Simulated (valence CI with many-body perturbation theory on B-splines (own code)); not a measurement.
# The 41-electron sequence from Mo+ to Og77+

Method: relativistic CI+MBPT: five valence electrons over a frozen Dirac-Fock core [Kr], a basis of 7 s, 7 p, 8 d, 6 f, 4 g, 1 h functions for each j, with the one-electron correlation potential Σ1, the two-electron term Σ2, the three-electron term Σ3, Breit, model QED; selected CI, second order for the rest, scaled by the run's own slope (own B-spline code, finite nucleus). Basis and details of the method differ along the sequence, and some ions are missing.

Excitation energies in eV above the lowest level of each ion. Labels name the leading LS component, so a column can jump where levels mix; a blank means that no level of the computed list carries the label, and where several do, the lowest of them is shown. The ionisation energies from NIST are mostly theoretical or semi-empirical. By estimate, terms of the open shell hold to 2 to 4 % up to charges of about 25 and to about 1 % beyond; near the neutral end and where shells cross, configurations can be misplaced by 0.1 to 0.6 eV.

```tsv
Ion	Lowest level	IE (eV)	IE, NIST (eV)	4d⁵ ⁴G_7/2	4d⁵ ⁴D_3/2	4d⁵ ²D_5/2	4d⁵ ⁴G_11/2	4d⁵ ⁴G_9/2	4d⁵ ²F_7/2	4d⁵ ²I_13/2
Mo+	4d⁵ ⁶S_5/2	15.756	16.16 ± 0.12	1.912		2.839	1.927	1.923		2.879
Ag6+	4d⁵ ⁶S_5/2	106.25	106 ± 2	3.728	4.974	5.893	3.764	3.790	6.633	5.520
Te11+	4d⁵ ⁶S_5/2	246.14	245 ± 2.5	4.890	5.222		5.031	5.161	7.822	7.691
La16+	4d⁵ ⁶S_5/2	430.65	431 ± 3	5.999	6.275	8.752	6.345	6.712	9.679	10.41
Sm21+	4d⁵ ⁶S_5/2	658.74	658 ± 4	7.553	7.856	11.71	8.125	8.824	19.08	14.53
Ho26+	4d⁵ ⁶S_5/2	930.43	929 ± 4	10.39	10.75	16.95	11.14	12.19	14.70	21.07
Hf31+	4d⁵ ⁴P_5/2	1245.7	1245 ± 4	14.97	15.43	25.50		17.25	20.04	30.82
Ir36+	4d⁵ ⁴P_5/2	1604.3	1603 ± 5	21.52	22.08	61.51		24.23	27.32	44.30
Pb41+	4d⁵ ⁴P_5/2	2006.1	2004 ± 4	30.31	30.97	34.87	59.49	60.15	36.82	62.16
Ra47+	4d⁵ ²D_5/2	2545.5	2544 ± 4	44.32	45.13	0	87.50	88.23	51.69	90.47
Bk56+	4d⁵ ²D_5/2	3471.5	3469 ± 5	74.09	75.12	0	147.0	147.8	82.74	150.3
No61+	4d⁵ ²D_5/2	4046.8	4045 ± 12	96.14	97.31	0	191.0	192.0	105.5	194.6
Bh66+	4d⁵ ²D_5/2	4665.9	4660 ± 40	122.9	124.2	0			133.0	
Cn71+	4d⁵ ²D_5/2	5328.6		155.0	156.4	0			165.7	
Og77+	4d⁵ ²D_5/2	6181.7		201.5	203.1	0
```

Question: Does the computed ground configuration or its J change in this range?

Answer: No, it stays 4d⁵ with J = 5/2; its leading component is 97 % ⁶S at the start and 29 % ²D at the end, where the leading jj configuration holds 100 %.

Shares of the ionisation energy in eV, for some of the ions:

```tsv
Ion	Σ1	Σ2	Σ3	Breit	QED
Mo+	0.777	0.439	-0.0174	0.0127	0.000868
Te11+	1.87	1.99	0.0261	0.0429	0.00727
Sm21+	2.25	2.64	0.0417	-0.0335	0.0150
Hf31+	2.53	3.19	0.103	-0.343	0.0344
Pb41+	2.71	3.55	0.0519	-0.815	0.0481
Bk56+	2.88	3.94	-0.0505	-1.95	0.0472
Bh66+	2.94	4.18	-0.117	-3.08	0.0160
Og77+	2.94	4.41	-0.195	-4.70	-0.0812
```

Cost: 15 timed runs behind this took 1.9 to 15 min of wall time each (median 3.9 min), on one thread of various AMD EPYC, Arm Neoverse and Intel Xeon processors. The hosts were shared, so the times are rough.
